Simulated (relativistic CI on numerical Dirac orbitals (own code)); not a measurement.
**Inner-shell lines of Te46+**

Calculated at this level of theory: Dirac-Coulomb-Breit CI, orbitals from a KLI potential per configuration, model QED, valence Slater integrals scaled by 0.9 (own radial code, finite nucleus).

CI space: 1s²2s²2p², 1s2s²2p³, 1s2s²2p²3p, 1s2s2p³3p, 1s²2s2p³, 1s2s2p⁴. Levels of other configurations are missing.

The table holds the strongest lines. The upper levels have an inner-shell vacancy. Auger decay, open to those above the ionisation limit, is not computed, and radiative decays to configurations outside the model are missing too. Absolute energies can be off by a few tenths of a per cent, and at this charge the scaling can make term splittings too narrow, so close lines can change order. LS names give the leading component, which can be well under half, for lower levels too. Brackets number the levels in order of energy.

```tsv
λ (Å)	Upper	Lower	A (s⁻¹)	gA (s⁻¹)
0.450186	1s2s2p⁴ ⁵P3 [24]	1s²2s2p³ ³D°3 [9]	1.34e+15	9.41e+15
0.449686	1s2s2p⁴ ⁵P3 [24]	1s²2s2p³ ³D°2 [8]	1.99e+15	1.39e+16
0.449665	1s2s2p⁴ ³D3 [33]	1s²2s2p³ ³P°2 [14]	2.49e+15	1.75e+16
0.449631	1s2s²2p³ ³P°2 [16]	1s²2s²2p² ¹D2 [3]	1.77e+15	8.85e+15
0.449457	1s2s2p⁴ ³D1 [27]	1s²2s2p³ ¹D°2 [12]	2.97e+15	8.91e+15
0.449419	1s2s²2p³ ³D°3 [19]	1s²2s²2p² ³P2 [6]	2.66e+15	1.86e+16
0.449408	1s2s²2p³ ³P°2 [16]	1s²2s²2p² ³P1 [2]	1.97e+15	9.85e+15
0.449279	1s2s2p⁴ ³P2 [25]	1s²2s2p³ ³D°3 [9]	1.80e+15	9.00e+15
0.449134	1s2s²2p³ ³D°1 [17]	1s²2s²2p² ¹D2 [3]	3.38e+15	1.01e+16
0.449125	1s2s²2p³ ³S°1 [20]	1s²2s²2p² ³P2 [6]	2.68e+15	8.03e+15
0.448808	1s2s²2p³ ¹D°2 [21]	1s²2s²2p² ³P2 [6]	1.53e+15	7.65e+15
0.448304	1s2s2p⁴ ³P2 [28]	1s²2s2p³ ³D°3 [9]	1.72e+15	8.61e+15
0.44536	1s2s2p⁴ ⁵P3 [24]	1s²2s2p³ ³P°2 [4]	1.79e+15	1.25e+16
0.444828	1s2s2p⁴ ³D2 [35]	1s²2s2p³ ³P°1 [13]	2.03e+15	1.02e+16
0.44467	1s2s²2p³ ³D°3 [19]	1s²2s²2p² ¹D2 [3]	1.49e+15	1.05e+16
0.444631	1s2s2p⁴ ³D1 [27]	1s²2s2p³ ³D°1 [5]	7.58e+15	2.27e+16
0.444596	1s2s2p⁴ ³D3 [33]	1s²2s2p³ ³D°3 [9]	4.08e+15	2.86e+16
0.444496	1s2s2p⁴ ⁵P2 [32]	1s²2s2p³ ³D°2 [8]	4.09e+15	2.05e+16
0.444472	1s2s2p⁴ ³P2 [25]	1s²2s2p³ ³P°2 [4]	6.29e+15	3.15e+16
0.444413	1s2s2p⁴ ¹P1 [37]	1s²2s2p³ ¹D°2 [12]	7.00e+15	2.10e+16
0.4444	1s2s²2p³ ³D°1 [17]	1s²2s²2p² ³P0 [1]	5.36e+15	1.61e+16
0.444368	1s2s2p⁴ ³P2 [28]	1s²2s2p³ ³D°1 [5]	1.48e+15	7.38e+15
0.444335	1s2s2p⁴ ³P0 [36]	1s²2s2p³ ³S°1 [11]	9.70e+15	9.70e+15
0.444239	1s2s²2p³ ¹P°1 [31]	1s²2s²2p² ¹S0 [7]	2.86e+15	8.59e+15
0.44417	1s2s2p⁴ ³S1 [26]	1s²2s2p³ ³P°2 [4]	3.72e+15	1.12e+16
0.444165	1s2s²2p³ ³S°1 [20]	1s²2s²2p² ³P1 [2]	6.77e+15	2.03e+16
0.444072	1s2s²2p³ ¹D°2 [21]	1s²2s²2p² ¹D2 [3]	6.92e+15	3.46e+16
0.444068	1s2s²2p³ ³P°2 [30]	1s²2s²2p² ³P2 [6]	4.48e+15	2.24e+16
0.443959	1s2s²2p³ ³P°1 [22]	1s²2s²2p² ¹D2 [3]	3.60e+15	1.08e+16
0.443955	1s2s2p⁴ ¹D2 [39]	1s²2s2p³ ¹D°2 [12]	3.08e+15	1.54e+16
0.443947	1s2s2p⁴ ³S1 [40]	1s²2s2p³ ³P°2 [14]	6.92e+15	2.08e+16
0.443916	1s2s2p⁴ ³D2 [35]	1s²2s2p³ ³D°3 [9]	5.25e+15	2.63e+16
0.443813	1s2s2p⁴ ³P1 [34]	1s²2s2p³ ³D°2 [8]	5.70e+15	1.71e+16
0.443633	1s2s²2p³ ¹P°1 [31]	1s²2s²2p² ³P2 [6]	6.81e+15	2.04e+16
0.381786	1s2s²2p²3p ³P°2 [102]	1s²2s²2p² ³P2 [6]	1.40e+15	7.02e+15
```

The run behind this took 0.42 s (wall time) on one thread (processor not recorded).
